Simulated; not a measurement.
Reactions of FH₆NOSiSn, SMILES `[NH2][SnH]([OH])[SiH2]F`.

Computed with an electronic-structure code on PBE0-D4/def2-TZVP structures; ΔE is electronic, products minus reactants. CCSD(T)/CBS is the MP2 limit (def2-TZVPP, def2-QZVPP) plus CCSD(T) − MP2 in def2-TZVPP, frozen cores. This one scheme is used for every species. Functionals use def2-TZVPP. B3LYP here is the variant with VWN-RPA as its local correlation; programs differ in this. def2 core potentials past Kr. For Hf, Sn, Te outer-core shells are correlated without core-valence functions, which leaves a few kJ/mol of doubt a bond. Each species was taken in one conformer, which may not be the lowest.

```tsv
reaction	B3LYP-D4 (kJ/mol)	ωB97M-V (kJ/mol)	ωB97X-V (kJ/mol)	B2PLYP (kJ/mol)	CCSD(T)/CBS(def2) (kJ/mol)
`[NH2][SnH]([OH])[SiH2]F` + `O[Si](O)(O)O` → `O[Si](O)(O)O[SiH2]F` + `[NH2][SnH2][OH]`	-106	-110	-108	-110	-108
`[NH2][SnH]([OH])[SiH2]F` + `[OH][Hf]([F])([Cl])[Cl]` → `[OH][SnH]([Cl])[SiH2]F` + `[NH2][Hf]([OH])([F])[Cl]`	-10	-7	-6	-6	-5
`[NH2][SnH]([OH])[SiH2]F` + `BC([SiH3])Cl` → `[NH2][SnH]([OH])[Cl]` + `BC([SiH3])[SiH2]F`	-181	-193	-189	-187	-193
`[NH2][SnH]([OH])[SiH2]F` + `NC[SiH3]` → `F[SiH2]NC[SiH3]` + `[NH2][SnH2][OH]`	-47	-54	-50	-48	-49
`[NH2][SnH]([OH])[SiH2]F` + NH₃ → `N[SiH2]F` + `[NH2][SnH2][OH]`	-48	-56	-54	-55	-51
`[NH2][SnH]([OH])[SiH2]F` + `ClC[TeH]` → `F[SiH2]C[TeH]` + `[NH2][SnH]([OH])[Cl]`	-172	-181	-177	-177	-181
`[NH2][SnH]([OH])[SiH2]F` + `[CH3][Al]([F])[SH]` → `[NH2][SnH]([OH])[SH]` + `[CH3][Al]([F])[SiH2]F`	70	75	69	71	71
`[NH2][SnH]([OH])[SiH2]F` + `ClC[SiH2]Cl` → `F[SiH2]C[SiH2]Cl` + `[NH2][SnH]([OH])[Cl]`	-171	-180	-177	-177	-179
`[NH2][SnH]([OH])[SiH2]F` + `BC` → `[CH3][SnH]([NH2])[OH]` + `B[SiH2]F`	58	55	52	54	48
`[NH2][SnH]([OH])[SiH2]F` + `BC(=C)S` → `BC(=C)S[SiH2]F` + `[NH2][SnH2][OH]`	-36	-44	-41	-38	-40
```

Largest T1 diagnostic: 0.015, for `[NH2][Hf]([OH])([F])[Cl]`.

Wall-clock times of runs on species here (4 to 13 atoms): PBE0-D4/def2-TZVPP single point (26 runs), 0.46 to 20 s each on 2 to 4 threads, plus one NVIDIA H100 GPU for one of the runs; PBE0-D4/def2-TZVP vibrational analysis (18 runs), 7.5 s to 4.4 min each on 2 to 4 threads. They ran on various AMD EPYC, Arm Neoverse and Intel Xeon processors (where recorded). Some hosts and some GPUs were shared with other jobs. The program was a development build.
